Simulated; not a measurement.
Species: Pu10+. Configuration: [Hg] 5f2 6p2.

Calculated with a radial shooting solver on a logarithmic mesh with Libxc functionals: Dirac Kohn-Sham, BLYP, spin-unpolarised, spherical densities, point nucleus; open shells fill j = l - 1/2 first.

Energy parts (eV):
| part | energy |
|---|---|
| total | -807352.37 |
| kinetic | 1003632.49 |
| electron-nucleus | -2084877.39 |
| Hartree | 287343.90 |
| exchange-correlation | -13451.37 |

Orbitals (lengths in bohr, moments of r in powers of bohr; <r^-3> diverges for s and p1/2; r(max) is where P^2 peaks):
orbital  occ.  eigenvalue (eV)  <r^-3>    r(max)  small-component weight
1s1/2       2        -122264.4       -  0.007793                1.34e-01
2s1/2       2        -23142.22       -   0.04692                3.18e-02
2p1/2       2        -22328.87       -   0.03330                3.19e-02
2p3/2       4        -18062.84   38220   0.04250                2.67e-02
3s1/2       2        -5993.968       -    0.1326                1.09e-02
3p1/2       2        -5625.698       -    0.1226                1.09e-02
3p3/2       4        -4637.032    9570    0.1409                9.36e-03
3d3/2       4        -4061.609    1707    0.1081                9.26e-03
3d5/2       6        -3863.633    1297    0.1129                8.88e-03
4s1/2       2        -1656.713       -    0.2948                4.01e-03
4p1/2       2        -1490.036       -    0.2906                3.90e-03
4p3/2       4        -1229.205    2557    0.3257                3.31e-03
4d3/2       4        -966.1634   430.1    0.3131                3.10e-03
4d5/2       6        -918.5475   317.8    0.3231                2.96e-03
4f5/2       6        -572.5828   79.59    0.2732                2.62e-03
4f7/2       8        -559.9235   74.28    0.2776                2.56e-03
5s1/2       2        -484.4554       -    0.6081                1.33e-03
5p1/2       2        -418.4462       -    0.6242                1.23e-03
5p3/2       4        -354.0118   632.0    0.6953                1.03e-03
5d3/2       4        -256.8570   90.83    0.7443                8.46e-04
5d5/2       6        -246.9516   66.52    0.7667                8.04e-04
5f5/2       2        -139.6997   10.61    0.9140                4.96e-04
5f7/2       0        -138.0655   9.867    0.9272                4.85e-04
6s1/2       2        -180.8857       -     1.233                4.08e-04
6p1/2       2        -158.1410       -     1.311                3.62e-04
6p3/2       0        -142.4398   156.9     1.450                3.10e-04

The highest occupied level is 5f5/2 at -139.70 eV. The configuration is held as typed, so some empty levels lie below it. Summed over all electrons, <r^2> = 27.12 bohr^2, which gives a Langevin (diamagnetic) susceptibility term of -21.5 x 10^-6 cm^3/mol. For comparison, the ionisation energy in NIST's Atomic Spectra Database is 159 eV (theoretical). In exact Kohn-Sham theory the highest level is minus the ionisation energy; the functional's error, spin-orbit coupling or QED terms that a run lacks, the filling of open shells and the uncertainty of a tabulated value can all part the two. The density falls to 0.001 e/bohr^3 at r = 2.64 bohr.

Beside tabulated values, note that spin-unpolarised runs miss the spin-polarisation part of the exchange energy of open shells.

Time and hardware: the run behind this took 0.27 s of wall time on one thread (processor not recorded).
